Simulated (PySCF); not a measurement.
## Predicted spectroscopic data

PySCF 2.14.0 with density-fitted response routines calculation with GIAO PBE0/pcSseg-1 shieldings and GFN2-xTB structure; gas phase, equivalent nuclei averaged, no relativistic terms, a single conformation.

Shifts are taken against calculated references (same method and geometry level): ¹H, ¹³C vs TMS. Where no couplings were computed, multiplicities follow the n + 1 count of equivalent neighbours, and m marks all less simple cases (inequivalent or close neighbours, rings, F or P nearby). Shifts are as computed. Against solution values, carbons near 30 ppm lie about +3 ppm off and those near 130 ppm about +5 ppm. Of 1211 compounds with measured shifts, 218 miss one by over three times the rms of a fit or turn the order of signals round; such compounds aren't used in these exercises. OH and NH positions are gas-phase values without hydrogen bonding to other molecules.

Compound 1 (C3H12Si4). ¹H NMR (600 MHz, computed): δ 6.94 (m, 1H), 5.97 (m, 1H), 4.97 (m, 1H), 4.26 (m, 1H), 4.24 (m, 2H), 4.18 (m, 2H), 4.12 (m, 1H), 1.99 (d, 3H). ¹³C{¹H} NMR (computed): δ 157.2, 127.4, 29.0. Structure: SMILES C/C=C\[SiH]1[SiH2][SiH2][SiH2]1.

Compound 2 (C6H14N2Si). ¹H NMR (600 MHz, computed): δ 4.82 (s, 3H), 4.58 (br s, 1H), 2.28 (m, 2H), 2.01 (m, 2H), 1.65 (m, 2H), 1.60 (m, 2H), 1.55 (m, 2H). ¹³C{¹H} NMR (computed): δ 145.8, 42.0, 32.4, 31.0, 30.8, 24.0. Structure: SMILES [SiH3]NN=C1CCCCC1.

Cost: of two timed runs behind this (PBE0/pcSseg-1 NMR shielding; inputs of 19 to 23 atoms), the shorter took 60 s of wall time and the longer 2.6 min, on one thread of Arm Neoverse V1 (where recorded). Some hosts were shared with other jobs.
